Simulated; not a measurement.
Start from `C[N](C)[Au]` and change one atom or group to get `C[N](C)[SnH2][OH]`.

PBE0-D4/def2-TZVP geometries, multiplicity 1. Each molecule was computed in one conformer, which needn't be the lowest.

Elements past krypton have def2 core potentials.

| property | `C[N](C)[Au]` |
| --- | --- |
| HOMO–LUMO gap (PBE/def2-TZVPP) / eV | 1.54 |
| HOMO energy (B3LYP/def2-TZVPP) / eV | -5.88 |
| HOMO–LUMO gap (B3LYP/def2-TZVPP) / eV | 3.02 |
| HOMO–LUMO gap (PBE0/def2-TZVPP) / eV | 3.44 |
| HOMO energy (PBE0/def2-TZVPP) / eV | -5.99 |
| size of the dipole moment (B3LYP/def2-TZVPP) / D | 0.77 |

(1) Give the same properties after the change, and the shifts. (Estimate.)

Results:

(1) Computed: 
```json
{"property": "HOMO–LUMO gap (PBE/def2-TZVPP) / eV", "`C[N](C)[SnH2][OH]`": "3.91", "shift": "2.37"}
{"property": "HOMO energy (B3LYP/def2-TZVPP) / eV", "`C[N](C)[SnH2][OH]`": "-6.00", "shift": "-0.12"}
{"property": "HOMO–LUMO gap (B3LYP/def2-TZVPP) / eV", "`C[N](C)[SnH2][OH]`": "5.54", "shift": "2.52"}
{"property": "HOMO–LUMO gap (PBE0/def2-TZVPP) / eV", "`C[N](C)[SnH2][OH]`": "6.03", "shift": "2.59"}
{"property": "HOMO energy (PBE0/def2-TZVPP) / eV", "`C[N](C)[SnH2][OH]`": "-6.20", "shift": "-0.21"}
{"property": "size of the dipole moment (B3LYP/def2-TZVPP) / D", "`C[N](C)[SnH2][OH]`": "1.87", "shift": "1.10"}
```

With PBE0 the HOMO falls by 0.21 eV and the LUMO rises by 2.38 eV, so the gap widens by about 2.59 eV. PBE moves the HOMO by 0.04 eV and ωB97M-V by -0.47 eV. Dipoles are sizes alone; their direction can turn.

B3LYP here is the variant with VWN-RPA as its local correlation; programs differ in this.

Positive LUMOs are unbound, so they and the gaps depend on the basis.

Wall-clock times of runs on species here (10 to 14 atoms): PBE0-D4/def2-TZVPP single point (2 runs), 1.8 to 2.6 s each on 2 to 4 threads, plus one NVIDIA H100 GPU for one of the runs; PBE0-D4/def2-TZVP vibrational analysis, 1.8 min on 4 threads. They ran on AMD EPYC 7R13 or Arm Neoverse V1. The hosts and some GPUs were shared, so the times are rough. The program was a development build.
